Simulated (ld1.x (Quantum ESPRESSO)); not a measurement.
## An odd input for ld1.x (Quantum ESPRESSO) 7.5 (neptunium (Np))

Command:

```bash
ld1.x < Np.in > Np.out
```

Input:

```
&input
   title='Np', zed=93., rel=1, dft='PBESOL', iswitch=3,
   config='[Rn] 5f4 6d1 7s2 7p0',
   nld=4, rlderiv=3.65, eminld=-6.0, emaxld=5.0, deld=0.02
 /
 &inputp
   pseudotype=3, lpaw=.true., tm=.true., lloc=-2, rcloc=1.50,
   nlcc=.true., new_core_ps=.true.,
   which_augfun='BESSEL', rmatch_augfun=1.85,
   file_pseudopw='Np.UPF', file_wfcaegen='ae.wfc', file_wfcncgen='nc.wfc', file_beta='beta', file_chi='chi', file_wfcusgen='us.wfc'
 /
8
6S  1  0   2.00   0.00  2.15  2.60  0.0
7S  2  0   2.00   0.00  2.15  2.60  0.0
6P  2  1   6.00   0.00  2.50  3.35  0.0
7P  3  1   0.00   0.00  2.50  3.35  0.0
6D  3  3   1.00   0.00  2.40  2.70  0.0
6D  3  2   0.00   4.65  2.40  2.70  0.0
5F  4  3   4.00   0.00  1.65  1.75  0.0
5F  4  3   0.00   4.25  1.65  1.75  0.0
 &test
   configts(1)='5f4 6s2 6p6 6d1 7s2 7p0'
 /
```

Output:

```
Program LD1 v.7.5

 %%%%%%%%%%%%%%%%%%%%%%%%%%%%%%%%%%%%%%%%%%%%%%%%%%%%%%%%%%%%%%%%%%%%%%%%%%%%%%
     Error in routine read_psconfig (5):
     ps-label wrong?
 %%%%%%%%%%%%%%%%%%%%%%%%%%%%%%%%%%%%%%%%%%%%%%%%%%%%%%%%%%%%%%%%%%%%%%%%%%%%%%

     stopping ...
```

Q: This input was made by a single change from one that runs to its end. What was changed?

A: The change: angular momentum of 6D typed wrongly. The program refuses the input: "read_psconfig: ps-label wrong?".
